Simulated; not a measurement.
Correlation energies from several functionals, in hartree. Species: Sn4+ [Kr] 4d10; He [He]; Ca [Ar] 4s2; Rn [Rn]. Method: non-relativistic Kohn-Sham, exchange-only B88, spin-polarised, spherical densities, point nucleus; computed with a radial shooting solver on a logarithmic mesh with Libxc functionals. Every spin shell is full or empty, so the densities are truly spherical. Functionals are evaluated on that one density, not self-consistently.

| functional | Sn4+ | He | Ca | Rn |
|---|---|---|---|---|
| PW92 | -4.5796 | -0.11165 | -1.5751 | -8.9890 |
| VWN5 | -4.5999 | -0.11204 | -1.5821 | -9.0245 |
| AM05 | -4.2713 | -0.097083 | -1.4311 | -8.4785 |
| TPSS | -2.5476 | -0.042183 | -0.77763 | -5.3181 |
| revTPSS | -2.5742 | -0.045296 | -0.79760 | -5.3638 |
| SCAN | -2.5177 | -0.037673 | -0.77211 | -5.3439 |
| r2SCAN | -2.5312 | -0.037673 | -0.77948 | -5.3641 |
| B95 | -3.1223 | -0.041553 | -0.91024 | -6.6035 |
| Tao-Mo | -2.4609 | -0.028485 | -0.71539 | -5.2011 |

Cost: 4 timed runs behind this took 0.04 to 0.21 s of wall time each, on one thread (processor not recorded).
